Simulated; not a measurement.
Question: All-electron atom: Pa78+ in [Ne] 3s2 3p1. Method: scalar-relativistic Kohn-Sham, exchange-only LDA, spin-polarised, spherical densities, point nucleus; open shells are filled with parallel spins first (spin-orbit coupling, left out, can overturn this in heavy ions); computed with a radial shooting solver on a logarithmic mesh with Libxc functionals. Some entries of the table are withheld. Estimate them.

| orbital | occ. | eigenvalue (eV) | <1/r> (bohr^-1) |
|---|---|---|---|
| 1s up | 1 | -120518.8 | 120.6 |
| 1s down | 1 | -120513.1 | 120.6 |
| 2s up | 1 | -28231.39 | 28.73 |
| 2s down | 1 | -28226.26 | 28.73 |
| 2p up | 3 | -24768.65 | 24.10 |
| 2p down | 3 | -24762.41 | 24.10 |
| 3s up | 1 | -11480.32 | 11.47 |
| 3s down | 1 | -11460.67 | 11.47 |
| 3p up | 1 | (1) | 10.15 |
| 3p down | 0 | (2) | 10.15 |
| 3d up | 0 | -9809.666 | 9.432 |
| 3d down | 0 | -9792.880 | 9.437 |
| 4s up | 0 | -6124.050 | 6.054 |
| 4s down | 0 | -6115.163 | 6.046 |

Answer: 
(1) 3p up eigenvalue (eV): -10479.98
(2) 3p down eigenvalue (eV): -10460.50

Cost: the calculation behind this took 0.13 s on one thread (processor not recorded).
